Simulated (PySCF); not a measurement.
Cl₂GeH₂O₂, SMILES [OH][Ge]([OH])([Cl])[Cl]. Heavy atoms are numbered as in [OH:1][Ge:2]([OH:3])([Cl:4])[Cl:5]. Hydrogens are named by the atom that carries them.

Geometry optimised at r2SCAN-D4/def2-SVP. Other conformers were not sampled.

These are PBE/def2-TZVP in PySCF values and carry that method's errors.

ESP charges are fitted to the potential on shells at 1.4 to 2.0 van der Waals radii. Atomic charges (e), one atom of each kind:

```json
[
 {"atom": "O1 (OH)", "ESP fit": "-0.53", "IAO": "-0.72", "Löwdin": "-0.19", "meta-Löwdin": "-0.69", "Mulliken": "-0.46"},
 {"atom": "Ge2", "ESP fit": "0.37", "IAO": "1.23", "Löwdin": "-0.29", "meta-Löwdin": "1.18", "Mulliken": "0.79"},
 {"atom": "Cl4", "ESP fit": "-0.08", "IAO": "-0.27", "Löwdin": "0.16", "meta-Löwdin": "-0.26", "Mulliken": "-0.25"},
 {"atom": "H on O1", "ESP fit": "0.42", "IAO": "0.37", "Löwdin": "0.17", "meta-Löwdin": "0.35", "Mulliken": "0.32"}
]
```
